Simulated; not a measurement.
The numbers below are computed, except where a source is named.
Species: Os+. Configuration: [Xe] 4f14 5d6 6s1. Code: a radial shooting solver on a logarithmic mesh with Libxc functionals. Model: scalar-relativistic Kohn-Sham, PBEsol, spin-polarised, spherical densities, finite nucleus; open shells are filled with parallel spins first (spin-orbit coupling, left out, can overturn this in heavy ions); Fermi nuclear charge, rms radius 5.4126 fm.

Radial electron density D(r) = 4 pi r^2 rho(r):

| r (bohr) | D(r) (e/bohr) | spin D(r) |
|---|---|---|
| 0.003014 | 39.97 | 0.00223 |
| 0.004052 | 55.79 | 0.00297 |
| 0.005491 | 74.25 | 0.00364 |
| 0.007442 | 91.66 | 0.00384 |
| 0.01009 | 102.8 | 0.00303 |
| 0.01367 | 103.5 | 0.000927 |
| 0.01853 | 96.00 | -0.00150 |
| 0.02511 | 93.42 | -0.000608 |
| 0.03403 | 109.6 | 0.0107 |
| 0.04612 | 135.2 | 0.0423 |
| 0.0625 | 137.3 | 0.105 |
| 0.08403 | 114.5 | 0.196 |
| 0.1139 | 113.8 | 0.249 |
| 0.1543 | 129.7 | 0.123 |
| 0.2092 | 97.57 | -0.0289 |
| 0.2835 | 68.11 | 0.252 |
| 0.3842 | 81.00 | 0.500 |
| 0.5207 | 63.26 | 0.0792 |
| 0.7057 | 30.96 | 0.259 |
| 0.9564 | 18.90 | 1.66 |
| 1.296 | 11.92 | 2.75 |
| 1.757 | 5.605 | 2.55 |
| 2.362 | 2.375 | 1.60 |
| 3.201 | 0.7940 | 0.622 |
| 4.338 | 0.1524 | 0.124 |
| 5.879 | 0.01296 | 0.0107 |
| 7.968 | 0.0003452 | 0.000279 |

D(r) has 4 maxima, at r = 0.0119, 0.0546, 0.152, 0.400 bohr, and minima at 0.0230, 0.0986, 0.283 bohr, inside which lie 1.90, 11.08, 29.97 electrons.

Timing: the run behind this needed 0.32 s (wall time) on one thread (processor not recorded).
